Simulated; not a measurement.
Values are calculated unless marked as measured or tabulated.
All-electron atom: neutral francium in [Hg] 6p5.75 7s1 6d0.25 (fractional occupations, a model configuration). Code: a radial shooting solver on a logarithmic mesh with Libxc functionals. Model: scalar-relativistic Kohn-Sham, r2SCAN, spin-polarised, spherical densities, finite nucleus; open shells are filled with parallel spins first (spin-orbit coupling, left out, can overturn this in heavy ions); meta-GGA in the generalised Kohn-Sham scheme; Fermi nuclear charge, rms radius 5.6951 fm.

Unscreened Slater integrals over Kohn-Sham orbitals (hartree). They are taken over the spin-up orbitals. Empty in this configuration: 7p.

integral,value
"F0(6d,6d)",0.15718
"F2(6d,6d)",0.074138
"F4(6d,6d)",0.046559
"F0(6d,7s)",0.16233
"G2(6d,7s)",0.074464
"F0(6d,6p)",0.20992
"F2(6d,6p)",0.069013
"G1(6d,6p)",0.060747
"G3(6d,6p)",0.036911
"F0(6d,6s)",0.21475
"G2(6d,6s)",0.023633
"F0(6d,7p)",0.13211
"F2(6d,7p)",0.060153
"G1(6d,7p)",0.064562
"G3(6d,7p)",0.041221
"F0(7s,7s)",0.16911
"F0(7s,6p)",0.21005
"G1(7s,6p)",0.019023
"F0(7s,6s)",0.21442
"G0(7s,6s)",0.0072560
"F0(7s,7p)",0.13704
"G1(7s,7p)",0.075664
"F0(6p,6p)",0.40152
"F2(6p,6p)",0.21719
"F0(6p,6s)",0.44373
"G1(6p,6s)",0.27422
"F0(6p,7p)",0.15404
"F2(6p,7p)",0.029594
"G0(6p,7p)",0.0055221
"G2(6p,7p)",0.0072603
"F0(6s,6s)",0.50838
"F0(6s,7p)",0.15632
"G1(6s,7p)",0.0096280
"F0(7p,7p)",0.11964
"F2(7p,7p)",0.064022

Derived for the open shells (J is the average intra-shell exchange parameter used in DFT+U). 6p: J = F2/5 = 0.04344 hartree. 6d: Racah B = F2/49 - 5 F4/441 = 0.0009851 hartree, C = 35 F4/441 = 0.003695 hartree, C/B = 3.75, F4/F2 = 0.628, J = (F2 + F4)/14 = 0.008621 hartree.

Cost: the run behind this took 0.42 s of wall time on one thread of Arm Neoverse N1. The host was shared, so the time is rough.
